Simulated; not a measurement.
`C[Si](C)(F)I` + `C=C[SiH2]N` → `C[Si](C)(N)F` + `C=C[SiH2]I`  (redistribution)

Calculated with an electronic-structure code (gas phase, PBE0-D4/def2-TZVP geometries, no zero-point term in ΔE). CBS: MP2 limit from def2 TZ/QZ plus the TZ coupled-cluster correction, frozen cores. DFT in def2-TZVPP. B3LYP here is the variant with VWN-RPA as its local correlation; programs differ in this. Elements past krypton have def2 core potentials. For I outer-core shells are correlated without core-valence functions, which leaves a few kJ/mol of doubt a bond. One conformer a species, not always the lowest.

| species | B3LYP-D4 energy (Eh) |
| --- | --- |
| `C[Si](C)(F)I` | -767.23410 |
| `C=C[SiH2]N` | -424.77912 |
| `C[Si](C)(N)F` | -525.40816 |
| `C=C[SiH2]I` | -666.61114 |

(1) Work out ΔE.

Largest T1 diagnostic among the species: 0.011.

Answers

(1) ΔE = (-525.40816) + (-666.61114) − (-767.23410) − (-424.77912) = -0.00608 Eh = -0.17 eV. CCSD(T)/CBS gives -0.18 eV.

Wall-clock times of runs on species here: PBE0-D4/def2-TZVP vibrational analysis (3 runs), 1.8 to 5.3 min each. They ran on 2 to 4 threads of Intel Xeon at 2.8 GHz (where recorded). Some shared hosts; development build.
